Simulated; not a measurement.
Reaction (formal exchange of groups at the Se–P bond): `P[SeH]` + `CC(C)=N` → `CC(=N)C[SeH]` + PH₃

Computed with an electronic-structure code on PBE0-D4/def2-TZVP structures; ΔE is electronic, products minus reactants. CCSD(T)/CBS is the MP2 limit (def2-TZVPP, def2-QZVPP) plus CCSD(T) − MP2 in def2-TZVPP, frozen cores. This one scheme is used for every species. Functionals use def2-TZVPP. B3LYP here is the variant with VWN-RPA as its local correlation; programs differ in this. For Se outer-core shells are correlated without core-valence functions, which leaves a few kJ/mol of doubt a bond. Scalar relativity is left out up to krypton. Each species was taken in one conformer, which may not be the lowest.

| level | ΔE (kJ/mol) | difference from CCSD(T)/CBS |
| --- | --- | --- |
| LDA (SPW92) | 62.6 | 1.2 |
| r2SCAN-D4 | 67.1 | 5.7 |
| revPBE | 71.8 | 10.4 |
| r2SCAN | 68.3 | 6.9 |
| B3LYP | 69.4 | 8.0 |
| r2SCANh | 68.9 | 7.5 |
| r2SCAN0 | 69.6 | 8.2 |
| BHLYP | 69.5 | 8.1 |
| LC-ωPBE | 66.6 | 5.2 |
| RPA@PBE/def2-TZVPP | 50.3 | -11.1 |
| MP2/def2-SVP | 52.3 | -9.1 |
| CCSD/def2-SVP | 54.3 | -7.1 |
| MP2/def2-TZVPP | 55.5 | -5.9 |
| CCSD/def2-TZVPP | 56.7 | -4.7 |
| MP2/def2-QZVPP | 59.6 | -1.8 |
| HF/CBS(def2) | 71.2 | 9.8 |
| CCSD(T)/CBS | 61.4 | 0 |

Largest T1 diagnostic among the species: 0.013.

In def2-TZVPP, CCSD(T) changes the Hartree–Fock value by −15.2 kJ/mol (the triples alone add −1.8 kJ/mol) and MP2 changes it by −14.6 kJ/mol. Leaving LDA and LC-ωPBE aside and taking each functional with its dispersion term where it has one, the values, not all of them listed here, spread over 6.6 kJ/mol, from BLYP-D4 to r2SCAN0-D4. LDA lies −6.7 kJ/mol from PBE without D4. The D4 term adds −5.8 kJ/mol with B3LYP and −3.5 kJ/mol with PBE0; it sums over pairs of atoms, weighted by their polarisabilities, and B3LYP, whose exchange is more repulsive, gets the larger term.

CCSD(T)/CBS has its own doubt, a few kJ/mol and more with outer-core shells, so smaller differences from it don't rank the levels.

Wall times of runs on species here (4 to 12 atoms): BLYP-D4/def2-TZVPP single point (4 runs), 0.6 to 5.5 s each on 2 to 4 threads; LC-wPBE/def2-TZVPP single point (3 runs), 2.1 to 7 s each on 2 to 4 threads; r2SCAN-D4/def2-TZVPP single point (4 runs), 1.6 to 10 s each on 2 to 4 threads; CCSD(T)/def2-QZVPP single point, 10 s on 2 threads; MP2/def2-QZVPP single point (3 runs), 8.5 to 62 s each on 2 to 4 threads; PBE0-D4/def2-TZVP vibrational analysis (4 runs), 8.5 s to 4.8 min each on 2 to 4 threads. They ran on various Arm Neoverse and Intel Xeon processors (where recorded). Some hosts were shared, so the times are rough. The program was a development build.
